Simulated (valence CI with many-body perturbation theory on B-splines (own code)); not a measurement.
**Th LXXXV: electric-dipole lines**

Computed by valence CI with perturbative core correlation (CI+MBPT): four valence electrons over a frozen Dirac-Fock core [He], radial functions for each j: 11 s, 11 p, 9 d, 7 f, 5 g, 2 h, 1 i, with the one-electron correlation potential Σ1 (screened to all orders), the two-electron term Σ2, the three-electron term Σ3, Breit, model QED; selected single and double excitations, second order for the rest (own B-spline code, finite nucleus).

The last digits are not significant, and no measured levels were compared; by estimate large intervals hold to a few tenths of a per cent, small ones and those within an open d or f shell to about a per cent. Among the levels kept, up to 310 cm⁻¹ of a level comes from second order outside the variational space, and about a tenth of that is noise between levels of different J, which matters for small intervals.

Lines 51 to 100 of 241 in falling wavelength, among levels below 178420 × 10³ cm⁻¹, chosen from the strongest by gf and those to the six lowest levels. Wavelengths and rates use the calculated energies. Electric multipoles are in the length gauge, E1 and E2 with the static RPA response of the core. Weak lines are less certain than strong ones. Lines between different terms over intervals too small for the method are left out, as are lines whose strength nearly cancels. The highest levels of a list are the least certain.

Levels are named by their leading jj configuration (3d3/2^4 stands for four electrons in 3d with j = 3/2), which in mixed levels can hold well under half, so a name can repeat and another be missing. Letters in brackets count levels of one name in rising energy.

| λ vac (nm) | Upper | Lower | A (s⁻¹) | log gf | Branch % |
| --- | --- | --- | --- | --- | --- |
| 1.024 | (2s^2 2p1/2 3p3/2) J=1 | (2s^2 2p1/2 3s) J=0 | 7.76e+12 | -0.44 | 43.8 |
| 1.023 | (2s 2p1/2 2p3/2 3p3/2) J=2 [b] | (2s 2p1/2 2p3/2 3s) J=3 | 2.37e+12 | -0.73 | 0.4 |
| 1.023 | (2s 2p1/2 2p3/2 3p3/2) J=0 [b] | (2s 2p1/2 2p3/2 3s) J=1 [b] | 8.84e+12 | -0.86 | 6.7 |
| 1.020 | (2s 2p1/2^2 3p3/2) J=2 | (2s 2p1/2^2 3s) J=1 | 1.02e+13 | -0.10 | 2.7 |
| 1.019 | (2s 2p1/2 2p3/2 3p3/2) J=2 [d] | (2s 2p1/2 2p3/2 3s) J=1 [b] | 6.68e+12 | -0.28 | 1.2 |
| 1.018 | (2s^2 2p3/2 3p3/2) J=2 | (2s^2 2p3/2 3s) J=1 | 6.05e+12 | -0.33 | 18.3 |
| 1.017 | (2s 2p1/2 2p3/2 3p3/2) J=1 [c] | (2s 2p1/2 2p3/2 3s) J=0 | 5.10e+12 | -0.62 | 0.8 |
| 1.016 | (2s 2p1/2^2 3p3/2) J=1 | (2s 2p1/2^2 3s) J=1 | 4.04e+12 | -0.73 | 0.4 |
| 1.012 | (2s 2p1/2 2p3/2 3p3/2) J=2 [a] | (2s 2p1/2 2p3/2 3s) J=2 [a] | 4.67e+12 | -0.45 | 0.7 |
| 1.011 | (2s 2p1/2 2p3/2 3p3/2) J=3 [b] | (2s 2p1/2 2p3/2 3s) J=3 | 6.32e+12 | -0.17 | 0.8 |
| 1.010 | (2s 2p1/2 2p3/2 3p3/2) J=1 [d] | (2s 2p1/2 2p3/2 3s) J=1 [b] | 7.03e+12 | -0.49 | 2.9 |
| 1.009 | (2s^2 2p3/2 3d5/2) J=4 | (2s 2p1/2 2p3/2 3s) J=3 | 1.02e+12 | -0.85 | 23.4 |
| 1.008 | (2s^2 2p3/2 3p3/2) J=2 | (2s^2 2p3/2 3s) J=2 | 6.01e+12 | -0.34 | 18.2 |
| 0.9881 | (2s^2 2p3/2 3p3/2) J=0 | (2s^2 2p3/2 3s) J=1 | 1.32e+13 | -0.72 | 31.9 |
| 0.9762 | (2s 2p1/2 2p3/2 3p3/2) J=3 [c] | (2s 2p1/2 2p3/2 3s) J=2 [b] | 1.45e+12 | -0.84 | 0.2 |
| 0.3997 | (2s^2 2p3/2^2) J=2 | (2s 2p1/2^2 2p3/2) J=1 | 2.53e+11 | -2.52 | 26.7 |
| 0.3891 | (2s^2 2p3/2^2) J=0 | (2s 2p1/2^2 2p3/2) J=1 | 5.66e+11 | -2.89 | 56.2 |
| 0.3853 | (2s^2 2p3/2^2) J=2 | (2s 2p1/2^2 2p3/2) J=2 | 2.78e+11 | -2.51 | 29.3 |
| 0.3136 | (2s 2p1/2 2p3/2^2) J=2 [a] | (2s^2 2p1/2 2p3/2) J=2 | 2.80e+11 | -2.69 | 1.2 |
| 0.3123 | (2s 2p1/2 2p3/2^2) J=2 [a] | (2s^2 2p1/2 2p3/2) J=1 | 2.25e+13 | -0.78 | 97.2 |
| 0.3100 | (2s 2p1/2 2p3/2^2) J=3 | (2s^2 2p1/2 2p3/2) J=2 | 2.18e+13 | -0.66 | 99.6 |
| 0.3062 | (2s 2p3/2^3) J=2 | (2s^2 2p3/2^2) J=2 | 6.98e+13 | -0.31 | 98.6 |
| 0.3059 | (2p1/2^2 2p3/2^2) J=2 | (2s 2p1/2^2 2p3/2) J=1 | 6.66e+13 | -0.33 | 48.1 |
| 0.3052 | (2p1/2 2p3/2^3) J=1 | (2s 2p1/2 2p3/2^2) J=1 [a] | 1.04e+14 | -0.36 | 48.4 |
| 0.3048 | (2p1/2 2p3/2^3) J=2 | (2s 2p1/2 2p3/2^2) J=1 [b] | 2.69e+13 | -0.73 | 12.8 |
| 0.3043 | (2p1/2 2p3/2^3) J=2 | (2s 2p1/2 2p3/2^2) J=2 [b] | 1.28e+14 | -0.05 | 60.8 |
| 0.3043 | (2p1/2^2 2p3/2 3s) J=1 | (2s 2p1/2^2 3s) J=0 | 4.82e+13 | -0.70 | 5.8 |
| 0.3040 | (2s 2p1/2 2p3/2 3p3/2) J=2 [c] | (2s^2 2p1/2 3p3/2) J=1 | 8.62e+13 | -0.22 | 12.1 |
| 0.3039 | (2s 2p3/2^3) J=1 | (2s^2 2p3/2^2) J=0 | 4.55e+13 | -0.72 | 26.4 |
| 0.3038 | (2p3/2^4) J=0 | (2s 2p3/2^3) J=1 | 2.83e+14 | -0.41 | 99.5 |
| 0.3037 | (2s 2p1/2 2p3/2 3p3/2) J=3 [c] | (2s^2 2p1/2 3p3/2) J=2 | 8.34e+13 | -0.09 | 11.7 |
| 0.3029 | (2s 2p1/2 2p3/2 3p1/2) J=1 [b] | (2s^2 2p1/2 3p1/2) J=1 | 9.64e+13 | -0.40 | 8.0 |
| 0.3029 | (2s 2p1/2 2p3/2 3s) J=1 [b] | (2s^2 2p1/2 3s) J=1 | 7.31e+13 | -0.52 | 7.5 |
| 0.3028 | (2s 2p1/2 2p3/2 3p1/2) J=2 [c] | (2s^2 2p1/2 3p1/2) J=1 | 8.89e+13 | -0.21 | 11.4 |
| 0.3028 | (2s 2p1/2 2p3/2 3p1/2) J=1 [c] | (2s^2 2p1/2 3p1/2) J=0 | 9.34e+13 | -0.41 | 10.2 |
| 0.3024 | (2p1/2^2 2p3/2 3p1/2) J=1 | (2s 2p1/2^2 3p1/2) J=0 | 4.65e+13 | -0.72 | 2.3 |
| 0.3022 | (2p1/2^2 2p3/2 3p1/2) J=2 | (2s 2p1/2^2 3p1/2) J=1 | 6.87e+13 | -0.33 | 3.4 |
| 0.3021 | (2s 2p1/2 2p3/2 3p3/2) J=2 [d] | (2s^2 2p1/2 3p3/2) J=2 | 8.31e+13 | -0.25 | 15.4 |
| 0.3020 | (2s 2p1/2 2p3/2 3p3/2) J=1 [c] | (2s^2 2p1/2 3p3/2) J=1 | 6.61e+13 | -0.57 | 10.8 |
| 0.3019 | (2s 2p1/2 2p3/2 3s) J=2 [c] | (2s^2 2p1/2 3s) J=1 | 8.64e+13 | -0.23 | 16.8 |
| 0.3017 | (2s 2p1/2 2p3/2 3s) J=1 [c] | (2s^2 2p1/2 3s) J=0 | 6.79e+13 | -0.56 | 15.0 |
| 0.3017 | (2s 2p1/2 2p3/2^2) J=0 | (2s^2 2p1/2 2p3/2) J=1 | 7.30e+13 | -1.00 | 99.7 |
| 0.3013 | (2s 2p1/2 2p3/2 3p3/2) J=1 [d] | (2s^2 2p1/2 3p3/2) J=2 | 6.57e+13 | -0.57 | 27.4 |
| 0.3013 | (2p1/2^2 2p3/2 3s) J=2 | (2s 2p1/2^2 3s) J=1 | 6.81e+13 | -0.33 | 17.1 |
| 0.3010 | (2s 2p1/2^2 2p3/2) J=1 | (2s^2 2p1/2^2) J=0 | 9.47e+13 | -0.41 | 99.9 |
| 0.3008 | (2s 2p1/2 2p3/2^2) J=1 [a] | (2s^2 2p1/2 2p3/2) J=2 | 1.52e+13 | -1.21 | 10.5 |
| 0.3004 | (2s 2p1/2 2p3/2^2) J=2 [b] | (2s^2 2p1/2 2p3/2) J=2 | 1.32e+14 | -0.05 | 92.5 |
| 0.2999 | (2s 2p1/2 2p3/2^2) J=1 [b] | (2s^2 2p1/2 2p3/2) J=2 | 7.40e+13 | -0.52 | 94.8 |
| 0.2995 | (2s 2p1/2 2p3/2^2) J=1 [a] | (2s^2 2p1/2 2p3/2) J=1 | 1.29e+14 | -0.28 | 89.1 |
| 0.2995 | (2p1/2^2 2p3/2^2) J=0 | (2s 2p1/2^2 2p3/2) J=1 | 1.47e+14 | -0.70 | 99.8 |

**Question.** How does gf follow from A for the line at 1.020 nm?

**Answer.** gf = 1.4992 × (2J+1)_upper × A / σ², with σ = 9805241 cm⁻¹ and 2J+1 = 5: gf = 0.794.

The calculation behind this took 2.7 min of wall time on one thread of AMD EPYC 9R45 (Zen 5). The host was shared with other jobs.
